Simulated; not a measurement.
Reaction (substitution at a C–C bond): `CC[AsH][SiH3]` + `[F][In]([F])[SeH]` → `C[Se][In]([F])[F]` + `C[AsH][SiH3]`

Gas-phase electronic energies from the program, PBE0-D4/def2-TZVP geometries. CCSD(T)/CBS is the MP2 limit (def2-TZVPP, def2-QZVPP) plus CCSD(T) − MP2 in def2-TZVPP, frozen cores. DFT in def2-TZVPP. B3LYP here is the variant with VWN-RPA as its local correlation; programs differ in this. Elements past krypton have def2 core potentials. For As, In, Se outer-core shells are correlated without core-valence functions, which leaves a few kJ/mol of doubt a bond. Scalar relativity is left out up to krypton. One conformer a species, not always the lowest.

```csv
level,ΔE (kcal/mol)
B3LYP-D4,0.2
CCSD/def2-TZVPP,1.4
```

(1) What does CCSD(T)/CBS give? (Estimate.)

(2) What do rigid-rotor, harmonic-oscillator terms from PBE0-D4/def2-TZVP frequencies (298.15 K, 1 bar) make of the CCSD(T)/CBS value? (Best estimate.)

Largest T1 diagnostic among the species: 0.015.

Results:

(1) The program gave: +1.1 kcal/mol. The listed levels differ from it by -0.9, 0.3 kcal/mol.

(2) Computed: ΔZPE = +0.7 kcal/mol, ΔH = +2.2 kcal/mol, ΔS = 16 J/(mol·K), ΔG = +1.1 kcal/mol. Modes under 50 cm⁻¹ make the entropy rough.

From BLYP to BHLYP (50 % exact exchange), in def2-TZVPP and without D4, ΔE moves by +1.7 kcal/mol. At CCSD(T), def2-SVP lies +4.1 kcal/mol from the extrapolated value and def2-TZVPP +0.1 kcal/mol. Leaving LDA and LC-ωPBE aside and taking each functional with its dispersion term where it has one, the values, not all of them listed here, spread over 1.9 kcal/mol, from BLYP-D4 to PBE-QIDH. LDA lies +2.3 kcal/mol from PBE without D4.

CCSD(T)/CBS has its own doubt, a few kJ/mol and more with outer-core shells, so smaller differences from it don't rank the levels.

Wall times of runs on species here (5 to 13 atoms): BLYP-D4/def2-TZVPP single point (4 runs), 1.3 to 2.2 s each on 2 to 4 threads; B3LYP-D4/def2-TZVPP single point (4 runs), 2.9 to 6 s each on 2 to 4 threads; MP2/def2-QZVPP single point (3 runs), 12 to 30 s each on 4 threads; CCSD(T)/def2-TZVPP single point (4 runs), 3.9 s to 4.2 min each on 2 to 4 threads, plus one NVIDIA H100 GPU for one of the runs. They ran on AMD EPYC 7R13 or Arm Neoverse V2. The hosts and some GPUs were shared with other jobs. The program was a development build.
